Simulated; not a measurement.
Reactions of FH$_{2}$O$_{2}$STa, SMILES `[OH][Ta]([OH])([F])=[S]`.

Program: an electronic-structure code. Geometries: PBE0-D4/def2-TZVP. ΔE: electronic, gas phase. CCSD(T)/CBS is the MP2 limit (def2-TZVPP, def2-QZVPP) plus CCSD(T) − MP2 in def2-TZVPP, frozen cores. This one scheme is used for every species. Elements past krypton have def2 core potentials. For Ta outer-core shells are correlated without core-valence functions, which leaves a few kJ/mol of doubt a bond. One conformer a species, not always the lowest.

Task: Order these by ΔE at CCSD(T)/CBS, lowest first. (Best estimate.)
A. `[OH][Ta]([OH])([F])=[S]` + NH₃ → `[NH2][Ta]([OH])([OH])=[S]` + H–F
B. `[OH][Ta]([OH])([F])=[S]` + CH₄ → `[CH3][Ta]([OH])([OH])=[S]` + H–F
C. `[OH][Ta]([OH])([F])=[S]` + H₂O → `[OH][Ta]([OH])([OH])=[S]` + H–F
D. `[OH][Ta]([OH])([F])=[S]` + CH₄ → `[CH3][Ta]([OH])([F])=[S]` + H₂O

Result: C (+29.3 kJ/mol), A (+74.8 kJ/mol), D (+146.4 kJ/mol), B (+172.9 kJ/mol).

Largest T1 diagnostic: 0.020, for `[OH][Ta]([OH])([F])=[S]`.

Wall times of runs on species here: PBE0-D4/def2-TZVP vibrational analysis (9 runs), 0.8 s to 16 min each. They ran on 2 to 4 threads of various AMD EPYC and Arm Neoverse processors (where recorded), plus one NVIDIA H100 GPU for one of the runs. Some shared hosts and GPUs; development build.
